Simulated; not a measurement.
Values are calculated unless marked as measured or tabulated.
Task: Coulomb parameter of the 4f shell of the erbium ion Er2+ in the model configuration [Xe] 4f11 6s1, as a second difference U = [E(n + 0.5) + E(n - 0.5) - 2 E(n)] / (0.5)^2 with all orbitals relaxed. "Bare": the charge of the atom changes with n. "Screened": the 6s shell takes up the change at fixed total charge, which measures U(4f,4f) + U(6s,6s) - 2 U(4f,6s). Level of theory: Dirac Kohn-Sham, PBEsol, spin-unpolarised, spherical densities, point nucleus; open shells are shared between the two j in proportion to 2j + 1 (a radial shooting solver on a logarithmic mesh with Libxc functionals). Estimate both.

Result: U(bare) = 18.329 eV, U(screened by 6s) = 7.565 eV.

Timing: 5 timed runs behind this took 0.24 to 0.26 s of wall time each (median 0.24 s), on one thread (processor not recorded).
